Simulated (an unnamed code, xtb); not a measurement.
# Two structures of C4H8BBr

Structure X: `B[C@H]1C[C@H](Br)C1`, a singlet. Structure Y: a singlet given by its coordinates. Both are isolated molecules in the gas phase, relaxed with B3LYP/def2-SVP; the shapes shown needn't be the lowest conformers.

X (Å):

```xyz
14

C    -0.2568    1.7376   -0.5906
C    -0.6449    1.6520    0.9196
C    -0.4776    0.1269    0.7982
C     0.3467    0.3008   -0.4898
B    -1.2999    2.1095   -1.6812
Br    0.3435   -0.8377    2.3007
H    -1.2139    1.6483   -2.7959
H    -2.1572    2.9322   -1.4560
H     0.5090    2.5219   -0.8037
H     0.1198    2.0915    1.5762
H    -1.6357    2.0194    1.2266
H    -1.4315   -0.3870    0.6197
H     0.1465   -0.4089   -1.3066
H     1.4262    0.3116   -0.2807
```

Y (Å):

```xyz
14

C     0.4739    0.5923   -0.1728
C    -1.0481    0.4741   -0.2288
C    -0.8203   -0.6473   -1.2850
C     0.6040   -0.0726   -1.5420
B     1.3894    0.3690    1.0719
Br    1.2950    2.4862    0.0717
H     0.9209    0.4841    2.1765
H     2.5112   -0.0423    0.9123
H    -1.5602    0.2293    0.7136
H    -1.5287    1.3525   -0.6849
H    -0.7889   -1.6475   -0.8290
H    -1.5082   -0.6661   -2.1426
H     1.4474   -0.7660   -1.6770
H     0.5929    0.6504   -2.3712
```

Close contacts (Å): C1–C2 1.53, C1–C4 1.53, C1–B5 1.56, C1–Br6 2.08, C2–C3 1.56, C3–C4 1.56, B5–Br6 2.34, C2–H9 1.10, C2–H10 1.10, C3–H11 1.10, C3–H12 1.10, C4–H13 1.10, C4–H14 1.10, B5–H7 1.21, B5–H8 1.21.

Problem. Estimate E(Y) − E(X) at the level CCSD(T)/def2-SVP + ΔMP2/def2-TZVPP.

Solution. Calculated at CCSD(T)/def2-SVP + ΔMP2/def2-TZVPP: E(Y) − E(X) = −0.328 eV, so structure Y lies lower.

Level by level:

```
                             level        geometry  E(Y) − E(X) (eV)  departure from the last row (eV)  job, with rough time for the two
                          GFN2-xTB        GFN2-xTB              −0.323                            +0.005                      optimisation
                         HF/STO-3G        GFN2-xTB              −0.246                            +0.082               single point, 1.8 s
                r2SCAN-D4/def2-SVP        GFN2-xTB              −0.347                            −0.019                single point, 11 s
                    B3LYP/def2-SVP  B3LYP/def2-SVP              −0.271                            +0.057             optimisation, 3.1 min
                       HF/def2-SVP  B3LYP/def2-SVP              −0.096                            +0.232           part of the CCSD(T) run
                      MP2/def2-SVP  B3LYP/def2-SVP              −0.309                            +0.019           part of the CCSD(T) run
                  CCSD(T)/def2-SVP  B3LYP/def2-SVP              −0.305                            +0.024                      single point
CCSD(T)/def2-SVP + ΔMP2/def2-TZVPP  B3LYP/def2-SVP              −0.328                                               single point, 3.6 min
```

None of the levels shown reverses the order. The largest departure from CCSD(T)/def2-SVP + ΔMP2/def2-TZVPP is that of HF/def2-SVP, 0.232 eV. The last row adds to CCSD(T) the change of the MP2 difference between the two basis sets, here −0.024 eV.

With thermal terms from frequencies at re-optimised GFN2-xTB minima (ideal gas, soft modes damped towards free rotors, one conformer each, 298.15 K, 1 atm): the zero-point term adds +0.040 eV; ΔH is −0.300 and ΔG −0.266 eV.

The correlated steps freeze 14 core orbitals; the filled d shell of Br is correlated, in a basis made for valence electrons. Mirror images aren't counted in ΔG. Run with the unnamed code, xtb 6.7.1; the last row on 2 threads of Intel(R) Xeon(R) Processor @ 2.50GHz (Skylake/Cascade Lake) on a shared host.
